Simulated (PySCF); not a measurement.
**Steps of a relaxation of [Eu(MeCOO)]2+**

[Eu(MeCOO)]2+ (singlet in the valence; each metal's 4f electrons, 6 of them, lie in its core potential, out of spins and levels). PySCF 2.14.0, RKS B3LYP, Eu lcecp-1-SVP with ECP52, O def2-SVP, C def2-SVP, H def2-SVP; non-relativistic Hamiltonian with scalar-relativistic core potentials where named; density fitting; no spin-orbit coupling. Origin of the start: template. Columns: position (Å) and force (eV/Å). Energies are counted from the last step; some of the 7 steps are shown. Forces carry noise of the integration grid, about 0.01 to 0.03 eV/Å.

Run from Python with OMP_NUM_THREADS=2. Where DIIS fails, smearing, a level shift and second-order steps follow.
It took 50 s on 2 threads of Arm Neoverse V1 (shared host), from the converged density of the start.

```xyz
8
step 0  E = 1.207 eV
Eu    0.0000    0.0000   -0.8130     0.01    0.00    4.35
O     1.1000    0.0000    1.4153     0.05    0.00   -3.33
O    -1.1000    0.0000    1.4153     0.01    0.00   -3.29
C     0.0000    0.0000    2.0453     0.00    0.00    2.88
C     0.0000    0.0000    3.5553    -0.54    0.00   -0.99
H    -1.0277    0.0000    3.9186    -0.28    0.00    0.10
H     0.5138   -0.8900    3.9186     0.37   -0.29    0.14
H     0.5138    0.8900    3.9186     0.37    0.29    0.14
```

```xyz
8
step 2  E = 0.125 eV
Eu    0.0081    0.0000   -0.5223     0.02    0.00   -1.07
O     1.0618    0.0000    1.2854     0.57    0.00    1.80
O    -1.0659    0.0000    1.2751    -0.58    0.00    1.72
C    -0.0078    0.0000    2.0762    -0.07    0.00   -2.45
C    -0.0291    0.0000    3.5247     0.24    0.00    0.45
H    -1.0571    0.0000    3.9212     0.11    0.00   -0.11
H     0.5450   -0.8818    3.9068    -0.14    0.22   -0.18
H     0.5450    0.8818    3.9068    -0.14   -0.22   -0.18
```

```xyz
8
step 4  E = 0.003 eV
Eu    0.0135    0.0000   -0.5340     0.01    0.00    0.26
O     1.0814    0.0000    1.3333    -0.13    0.00    0.06
O    -1.0909    0.0000    1.3156     0.14    0.00    0.05
C    -0.0124    0.0000    2.0585    -0.04    0.00   -0.32
C    -0.0261    0.0000    3.5195     0.03    0.00    0.03
H    -1.0528    0.0000    3.9094     0.03    0.00   -0.01
H     0.5436   -0.8789    3.8857    -0.03    0.03   -0.03
H     0.5436    0.8789    3.8857    -0.03   -0.03   -0.03
```

Question: Where does the relaxation end?

Answer: It converges at step 6 in Cs:
```xyz
8
step 6  E = 0
Eu    0.0179    0.0000   -0.5212
O     1.0798    0.0000    1.3390
O    -1.0922    0.0000    1.3168
C    -0.0160    0.0000    2.0561
C    -0.0266    0.0000    3.5167
H    -1.0504    0.0000    3.9109
H     0.5437   -0.8787    3.8777
H     0.5437    0.8787    3.8777
```

Question: How did the contacts change?

Answer: 
```json
{"contact": "Eu1–O2 (MeCOO)", "start (Å)": "2.485", "end (Å)": "2.142"}
```


An lcecp potential fixes the number of 4f electrons, so in runs with it no electron can move into or out of that shell.
